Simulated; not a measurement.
Values are calculated unless marked as measured or tabulated.
Cf3+, 95 electrons, occupied as [Rn] 5f9 (the NIST ground configuration). Code: a radial shooting solver on a logarithmic mesh with Libxc functionals. Model: Dirac Kohn-Sham, LDA (Slater exchange, Perdew-Zunger correlation), spin-unpolarised, spherical densities, point nucleus; open shells fill j = l - 1/2 first.

Normalised radial functions P(r) = r R(r) (large component), r in bohr:

```
   r/bohr * 5d3/2, o 6p3/2, + 5f5/2 (the largest magnitude, 1.35, reaches the edge; | marks zero, & curves that meet)
 0.001071                             &
 0.001428                             &
  0.00192                             &
 0.002581                             &
 0.003443                             &
 0.004629                             &
 0.006223                             &o
   0.0083                             &o
  0.01116                             & o
    0.015                             +*o
  0.02001                             + *o
   0.0269                             +  &
  0.03617                             +  o *
  0.04824                             |+o     *
  0.06486                            o| +        *
   0.0872                         o   |   +      *
   0.1163                         o   |     &
   0.1564                         *  o|        +
   0.2102               *             |    o     +
   0.2804               *             |     o +
    0.377                            o&
   0.5069                   +o        |                 *
    0.676           +          o      |                          *
   0.9089         +                   |    o                *
    1.222            +                |          *    o
     1.63                  +          |  *              o
    2.191                       +     |*          o
    2.946                           + *    o
    3.929                            +*o
    5.283                             &
```

5d3/2: eigenvalue -162.79 eV, 2 radial nodes at r = 0.140, 0.379 bohr, <r> = 0.757 bohr, 90 % of the charge inside 1.10 bohr. 6p3/2: eigenvalue -48.304 eV, 4 radial nodes at r = 0.0576, 0.161, 0.365, 0.815 bohr, <r> = 1.67 bohr, 90 % of the charge inside 2.40 bohr. 5f5/2: eigenvalue -33.552 eV, 1 radial node at r = 0.382 bohr, <r> = 1.11 bohr, 90 % of the charge inside 1.77 bohr.

Run time: the run behind this took 0.28 s (wall time) on one thread (processor not recorded).
